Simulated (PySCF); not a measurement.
## Levels along the 5-electron series

One electron added to the closed shell [He] 2s2: EOM-EA-CCSD calculated with PySCF 2.14, two-component X2C-1e with screened spin-orbit coupling, each ion in its own even-tempered basis, nothing frozen, the virtual space cut to natural spinors and corrected at second order; no Breit or QED terms. Binding energy of 2p1/2 and energies of the other levels above it, in eV.

```csv
ion,2p1/2 binding,2p3/2 − 2p1/2,NIST ionisation energy
Au⁷⁴⁺,21943.7,1985.9,21920 ± 90 (t)
Hg⁷⁵⁺,22603.1,2105.8,22580 ± 100 (t)
Tl⁷⁶⁺,23275.9,2231.5,23250 ± 110 (t)
Pb⁷⁷⁺,23962.7,2363.5,23940 ± 120 (t)
Bi⁷⁸⁺,24663.7,2502.1,24640 ± 120 (t)
At⁸⁰⁺,26109.8,2800.3,26090 ± 150 (t)
Rn⁸¹⁺,26855.6,2960.5,26830 ± 160 (t)
Fr⁸²⁺,27617.1,3128.6,27590 ± 170 (t)
Ra⁸³⁺,28394.6,3305.0,28370 ± 190 (t)
Ac⁸⁴⁺,29188.6,3490.1,29160 ± 200 (t)
```

Each ion has its own basis, which adds noise of up to about 0.1 % of the binding energies along the series.

The 2p interval goes from 1986 to 3490 eV, as Z to the power 4.73; a hydrogen-like ion gives 4, and the power is higher where the screened charge Z − σ still grows faster than Z or where Zα is large.

NIST values marked (s) are semi-empirical, (t) theoretical.
